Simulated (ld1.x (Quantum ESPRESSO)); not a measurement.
## Configuration tests for Ba (Z = 56) (PAW)

```json
{
 "Element": "barium",
 "Generator": "ld1.x (Quantum ESPRESSO) 7.5",
 "Type": "PAW",
 "Functional": "PBEsol",
 "Relativity": "scalar-relativistic",
 "Frozen core": "[Kr] 4d10",
 "Valence charge": "10",
 "Reference configuration": "5s2 5p6 5d0 6s1.75 6p0 (charge +0.25)",
 "Partial waves": "5s (bound): rcut 2.10, rcutus 2.25 bohr; 6s (bound): rcut 2.10, rcutus 2.25 bohr; 5p (bound): rcut 3.30, rcutus 3.65 bohr; 6p (bound, empty): rcut 3.30, rcutus 3.65 bohr; 5d (bound, empty): rcut 3.35, rcutus 4.45 bohr; 5d channel at 1.55 Ry: rcut 3.35, rcutus 4.45 bohr",
 "Local potential": "all-electron potential smoothed inside 3.15 bohr (lloc = -1)",
 "Core correction": "a·sin(br)/r model core, default radius (ld1.x builds one for every PAW set, though the input has nlcc=.false.)",
 "Augmentation charge": "PSQ, inside the norm-conserving radii"
}
```

Energies are relative to the spin-unpolarised reference configuration 5s2 5p6 5d0 6s1.75 6p0; without spin polarisation the order of configurations can differ from experiment. Not all tests gave a result: test run stopped at test 6 of 7 (negative rho).

Its overlap operator is not positive definite in a basis up to 400 Ry (lowest eigenvalue s -168.94, p -2.65), so the file is unfit for use: the generalised eigenproblem breaks down once the basis is large enough, and its test numbers describe a broken file.

| valence configuration | charge | ΔE all-electron (eV) | error AE − PS (meV) |
| --- | --- | --- | --- |
| 5s2 5p6 5d0 6s2 6p0 | 0 | -0.941 | 0.0 |
| 5s2 5p6 5d0 6s1 6p0 | +1 | 4.440 | -1.9 |
| 5s2 5p6 5d0 6s0 6p0 | +2 | 14.334 | -21 |
| 5s2 5p6 5d1 6s0 6p0 | +1 | 5.092 | -19 |
| 5s2 5p6 5d0 6s1.5 6p0 | +0.5 | 1.206 | -0.2 |

Levels in the configuration 5s2 5p6 5d0 6s1 6p0:

```tsv
level	all-electron (eV)	pseudo (eV)
5s	-39.391	-39.444
5p	-24.384	-24.423
6s	-7.587	-7.593
```

ld1.x printed “convergence not achieved” for 5 of the counted tests; their residual had stalled under 1e-8, short of the target of 1e-14.

The ghost test of this file was not conclusive.

Time and hardware: the run behind this took 7.8 s (wall time) on one thread (processor not recorded).
